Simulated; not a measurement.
Input:

Input:
```yaml
crystal:
  periodic: [false, false, false]
  atoms:
    - {symbol: C, position_ang: [-2.77088046, -0.52147517, -0.39726479]}
    - {symbol: C, position_ang: [-1.57229449, 0.05967061, 0.25603450]}
    - {symbol: C, position_ang: [-0.29212937, -0.10046738, -0.56599864]}
    - {symbol: C, position_ang: [0.94713321, 0.44985907, 0.12188031]}
    - {symbol: C, position_ang: [2.18495583, 0.36143217, -0.75963431]}
    - {symbol: O, position_ang: [1.12232143, -0.30253991, 1.32834745]}
    - {symbol: H, position_ang: [-3.76666002, -0.21408892, -0.10888405]}
    - {symbol: H, position_ang: [-2.67936964, -1.36512490, -1.06908985]}
    - {symbol: H, position_ang: [-1.40705397, -0.40814687, 1.23773588]}
    - {symbol: H, position_ang: [-1.74126359, 1.12162099, 0.47210711]}
    - {symbol: H, position_ang: [-0.40965414, 0.40434291, -1.52867640]}
    - {symbol: H, position_ang: [-0.12371593, -1.16097177, -0.77907123]}
    - {symbol: H, position_ang: [0.76532595, 1.50355441, 0.37917854]}
    - {symbol: H, position_ang: [3.06465689, 0.74861962, -0.23894815]}
    - {symbol: H, position_ang: [2.05575464, 0.94628371, -1.67265712]}
    - {symbol: H, position_ang: [2.38013377, -0.67678707, -1.03485562]}
    - {symbol: H, position_ang: [1.90256626, 0.02690149, 1.78627883]}
basis:
  gaussian:
    orbitals: cc-pVTZ
hamiltonian:
  xc: pbe
magnetization: {spin_polarized: true, initial_magnetization: 1}
correlation: {method: rpa, electrons: outside_noble_gas}
```

Problem. What final total energy does it print?

Solution. -272.40712 Eh (RPA@PBE/cc-pVTZ). The basis has 334 functions.

It need not be the lowest isomer of its formula.
